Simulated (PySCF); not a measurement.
Identify the unknown among the candidates.

All candidates are C8H6N2.

| technique | computed result |
| --- | --- |
| Triplet | lowest triplet excitation (Tamm–Dancoff): 4.20 eV [TDA CAM-B3LYP/def2-SVPD] |
| Dipole | 6.74 D [CAM-B3LYP/def2-SVPD] |
| 13C NMR | chemical shifts (computed TMS as zero) by class: 140.3 (1 C), 140.3 (1 C), 123.0 (1 C), 121.5 (1 C), 44.7 (1 C), 35.6 (1 C), 33.7 (1 C), 24.9 (1 C) ppm [GIAO PBE0/pcSseg-1] |
| NMR, other nuclei | isotropic shieldings of nuclei other than C and H, by class: -39 (1 N), -38 (1 N) ppm [GIAO PBE0/pcSseg-1] |
| Rotational structure | rotational constants A, B, C: 1.697, 1.614, 0.996 GHz [GFN2-xTB] |
| Polarisability | 90.7 au [CAM-B3LYP/def2-SVPD] |
| UV, first state | lowest singlet excitation: 6.40 eV (194 nm, f = 0.082) [TDDFT CAM-B3LYP/def2-SVPD] |
| 1H NMR | chemical shifts (computed TMS as zero) by class: 6.18 (1 H), 5.78 (1 H), 3.16 (1 H), 2.76 (1 H), 1.92 (1 H), 0.75 (1 H) ppm [GIAO PBE0/pcSseg-1] |

The electronic properties come from PySCF, for the isolated species, density fitting. Levels stand in brackets. Isolated species at its GFN2-xTB geometry, gas phase. NMR values are class means; diastereotopic atoms form classes of their own.

**Question.** Which candidate is it?
A. `C=C1C(C#N)=C1[C@@H](C)C#N`
B. `N#C[C@@]12CC=C[C@]1(C#N)C2`
C. `C=Nc1ccccc1C#N`
D. `C#Cc1ccnnc1C=C`

**Answer.** B. It is `N#C[C@@]12CC=C[C@]1(C#N)C2`. Numbering: `[N:1]#[C:2][C@@:3]12[CH2:4][CH:5]=[CH:6][C@:7]1([C:8]#[N:9])[CH2:10]2`. Its formula, C8H6N2, gives 7 degrees of unsaturation: 2 rings and 5 π bonds in the structure found. 8 carbons fall into 8 classes; from least to most shielded: alkene CH carbon [C6] (140.3 ppm), alkene CH carbon [C5] (140.3 ppm), nitrile carbon [C2] (123.0 ppm), nitrile carbon [C8] (121.5 ppm), allylic carbon [C4] (44.7 ppm), three-membered-ring carbon [C10] (35.6 ppm), sp3 carbon at a ring junction [C7] (33.7 ppm), sp3 carbon at a ring junction [C3] (24.9 ppm). Hydrogen classes from least to most shielded: 1 H on an alkene CH carbon, C6 (6.18 ppm), 1 H on an alkene CH carbon, C5 (5.78 ppm), 1 H on an allylic carbon, C4 (3.16 ppm), 1 H on an allylic carbon, C4 (2.76 ppm), 1 H on a three-membered-ring carbon, C10 (1.92 ppm), 1 H on a three-membered-ring carbon, C10 (0.75 ppm). The other shieldings belong to: -39 ppm, nitrile nitrogen [N9]; -38 ppm, nitrile nitrogen [N1]. By its constants the optimised geometry is an asymmetric top.

The others, at the same levels:
- `C=C1C(C#N)=C1[C@@H](C)C#N` fails: its computed 13C shifts are 160.2 (1 C), 123.7 (1 C), 123.0 (1 C), 119.3 (1 C), 112.9 (1 C), 74.3 (1 C), 25.5 (1 C), 18.2 (1 C) ppm, 1H shifts are 4.75 (1 H), 4.48 (1 H), 3.67 (1 H), 1.86 (3 H) ppm and rotational constant A is 1.824 GHz (against 1.697 GHz).
- `C#Cc1ccnnc1C=C` fails: its computed 13C shifts are 160.1 (1 C), 152.4 (1 C), 138.1 (1 C), 134.3 (1 C), 133.1 (1 C), 121.9 (1 C), 100.1 (1 C), 84.2 (1 C) ppm, 1H shifts are 9.41 (1 H), 8.06 (1 H), 7.73 (1 H), 7.49 (1 H), 6.24 (1 H), 3.41 (1 H) ppm and smallest rotational constant is 0.805 GHz (against 0.996 GHz).
- `C=Nc1ccccc1C#N` fails: its computed 13C shifts are 161.8 (1 C), 160.0 (1 C), 140.8 (1 C), 138.4 (1 C), 129.3 (1 C), 128.3 (1 C), 123.6 (1 C), 102.0 (1 C) ppm, 1H shifts are 8.00 (1 H), 7.94 (1 H), 7.92 (1 H), 7.80 (1 H), 7.42 (1 H), 7.40 (1 H) ppm and rotational constant A is 2.256 GHz (against 1.697 GHz).

Each candidate is one conformer, not necessarily the lowest. The conformers computed, where there is a choice (atom-mapped SMILES and torsion angles):
- `[CH2:1]=[C:2]1[C:3]([C:4]#[N:5])=[C:6]1[C@@H:7]([CH3:8])[C:9]#[N:10]`: C3–C6–C7–C8 -1°
- `[CH:1]#[C:2][c:3]1[cH:4][cH:5][n:6][n:7][c:8]1[CH:9]=[CH2:10]`: N7–C8–C9–C10 0°
- `[CH2:1]=[N:2][c:3]1[cH:4][cH:5][cH:6][cH:7][c:8]1[C:9]#[N:10]`: C1–N2–C3–C4 -131°

The conformers of `N#C[C@@]12CC=C[C@]1(C#N)C2` aren't listed.

Wall times with 16 atoms in the input: PBE0/pcSseg-1 NMR shielding (4 runs), 29 to 52 s each; TDDFT B3LYP/def2-SVPD, 49 s; TDDFT PBE0/def2-SVPD, 63 s; TDDFT CAM-B3LYP/def2-SVPD, 70 s. They ran on one thread of Arm Neoverse N1 or Arm Neoverse V1 (where recorded). Each time covers all that its run computed. Some hosts were shared, so the times are rough.
